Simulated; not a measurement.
Coulomb parameter of the 5d shell of the tantalum ion Ta2+ in the model configuration [Xe] 4f14 5d1 6p2, as a second difference U = [E(n + 0.5) + E(n - 0.5) - 2 E(n)] / (0.5)^2 with all orbitals relaxed. "Bare": the charge of the atom changes with n. "Screened": the 6p shell takes up the change at fixed total charge, which measures U(5d,5d) + U(6p,6p) - 2 U(5d,6p). All-electron calculation, scalar-relativistic Kohn-Sham, PBE, spin-unpolarised, spherical densities, finite nucleus; Fermi nuclear charge, rms radius 5.3507 fm. Program: a radial shooting solver on a logarithmic mesh with Libxc functionals. Estimate both.

Answer. U(bare) = 10.781 eV, U(screened by 6p) = 1.721 eV, against the Slater integral F0(5d,5d) = 13.503 eV with frozen orbitals.

Time and hardware: 5 timed runs behind this took 0.21 to 0.22 s of wall time each (median 0.22 s), on one thread (processor not recorded).
